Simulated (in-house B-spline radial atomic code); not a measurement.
## RPA and G0W0 on PBEsol: Rn³⁺

Configuration [Xe] 4f14 5d10 6s2 6p3, highest spin, mean-field start PBEsol. Computed with an all-electron radial atomic-structure program (B-spline basis): all electrons, scalar-relativistic (spin-free one-electron X2C), finite nucleus, each spin shell either full or empty, empty states to l = 9 with an (l + 1/2)⁻⁴ tail; G0W0 by contour deformation at full frequency.

Without the two-electron picture change, the correlation of inner shells comes somewhat too large for so heavy an element.

Spin-orbit coupling, left out, splits p levels strongly here.

Command:
```bash
python run_gw.py task.json out
```
Settings (radii: box in bohr, nucleus in fm):
```
Z                        86
electrons                83
configuration            [Xe] 4f14 5d10 6s2 6p3
hamiltonian              x2c
method                   pbesol
lmax                     9
rms_radius               5.6915
spin_polarised           True
box_radius               14.14
intervals                67
```

Time taken, with all properties: 8.6 s on 1 thread of Arm Neoverse V1, on a shared host.

Energies (hartree):

```
                                     term         value
                         mean-field total  -23553.98001
Hartree-Fock functional on these orbitals  -23553.99111
                      direct second order       -8.5277
                    second-order exchange        2.1064
                         SOSEX correction        1.9888
```

What is the RPA correlation energy, and what remains with SOSEX?

RPA gives -7.5172 hartree (-2.46 eV per electron); RPA + SOSEX gives -5.5284, and the second-order doubles -6.4213 hartree (no singles). SOSEX takes back 26 % of the RPA value.

Quasi-particle levels (eV):

| level | occupied | mean field | Σx - vxc | Σc | QP weight | G0W0 |
| --- | --- | --- | --- | --- | --- | --- |
| 6p up | yes | -35.77 | -4.78 | ? | ? | ? |
| 6s down | yes | -49.47 | -2.93 | -2.49 | 0.938 | -54.89 |
| 6p down | no | -33.11 | 6.55 | -2.63 | 0.939 | -29.184 |

G0W0 = mean field + (Σx - vxc) + Σc, with Σc (partial-wave tail included) taken at the quasi-particle energy. Only the outer levels were computed. Levels of low weight are left out.

Where does G0W0 put 6p up?

At -41.16 eV, with Σc = -0.61 eV and a quasi-particle weight of 0.939. The tabulated removal energy is 36.9 ± 1.7 eV (NIST, tabulated theory); the calculation leaves out spin-orbit coupling, Breit and QED terms, and what these don't explain is the method's own error.
